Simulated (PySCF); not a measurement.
# Nuclear repulsion and electron count by hand

System: H3Si, charge +1, singlet, at a GFN2-xTB geometry (a state made from the parent by changing its charge). Level: PySCF with CAMB3LYP/def2-SVP. Sums are taken with unrounded values, so a last digit can differ.

Coordinates (Å):

```
atom         x         y         z
----  --------  --------  --------
Si1    0.00000   0.00000   0.00000
H2    -0.62465   1.32501  -0.00175
H3     1.45897  -0.12201  -0.04882
H4    -0.83431  -1.20300   0.05058
```

Task: Work out the nuclear repulsion energy and the numbers of alpha and beta electrons.

Result: In atomic units each pair adds Z_i Z_j / r_ij, with r in bohr (1 bohr = 0.529177 Å).
| pair | r (Å) | r (bohr) | Z_i Z_j | term (Eh) |
|---|---|---|---|---|
| Si1-H2 | 1.4649 | 2.7682 | 14 | 5.0574 |
| Si1-H3 | 1.4649 | 2.7682 | 14 | 5.0574 |
| Si1-H4 | 1.4649 | 2.7682 | 14 | 5.0574 |
| H2-H3 | 2.5372 | 4.7947 | 1 | 0.2086 |
| H2-H4 | 2.5372 | 4.7947 | 1 | 0.2086 |
| H3-H4 | 2.5372 | 4.7947 | 1 | 0.2086 |
The sum is 15.7980 Eh; PySCF gives 15.7980 Eh. The atomic numbers add up to 17, so at charge +1 there are 16 electrons; multiplicity 1 means 0 unpaired, so 8 alpha and 8 beta.
